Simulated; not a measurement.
Computed with an electronic-structure code on PBE0-D4/def2-TZVP structures; ΔE is electronic, products minus reactants. CCSD(T)/CBS is the MP2 limit (def2-TZVPP, def2-QZVPP) plus CCSD(T) − MP2 in def2-TZVPP, frozen cores. This one scheme is used for every species. Functionals use def2-TZVPP. HSE06 is defined as in plane-wave codes. One conformer a species, not always the lowest.

`COB(F)F` + `O=COCO` → `COCOC=O` + `OB(F)F`  (substitution at a C–O bond)

```tsv
level	ΔE (kcal/mol)
LDA (SPW92)	0.9
B97M-V	-0.1
revPBE	0.1
HSE06	0.4
```

What does CCSD(T)/CBS give? (Estimate.)

The calculation gave: +0.3 kcal/mol. The listed levels differ from it by 0.6, -0.4, -0.2, 0.1 kcal/mol.

What do rigid-rotor, harmonic-oscillator terms from PBE0-D4/def2-TZVP frequencies (298.15 K, 1 bar) make of the CCSD(T)/CBS value? (An estimate is asked.)

Computed: ΔZPE = -0.5 kcal/mol, ΔH = -0.2 kcal/mol, ΔS = 1 J/(mol·K), ΔG = -0.3 kcal/mol. Modes under 50 cm⁻¹ make the entropy rough.

Largest T1 diagnostic among the species: 0.015.

Leaving LDA and LC-ωPBE aside and taking each functional with its dispersion term where it has one, the values, not all of them listed here, spread over 0.6 kcal/mol, from B97M-V to CAM-B3LYP-D4.

CCSD(T)/CBS has its own doubt, a few kJ/mol and more with outer-core shells, so smaller differences from it don't rank the levels.

Wall times of runs on species here (5 to 12 atoms): LC-wPBE/def2-TZVPP single point (2 runs), 0.85 to 4.2 s each; PBE0-D4/def2-TZVP vibrational analysis (4 runs), 20 s to 4.2 min each. They ran on 2 to 4 threads of Intel Xeon Platinum 8259CL (where recorded). Some hosts were shared with other jobs. The program was a development build.
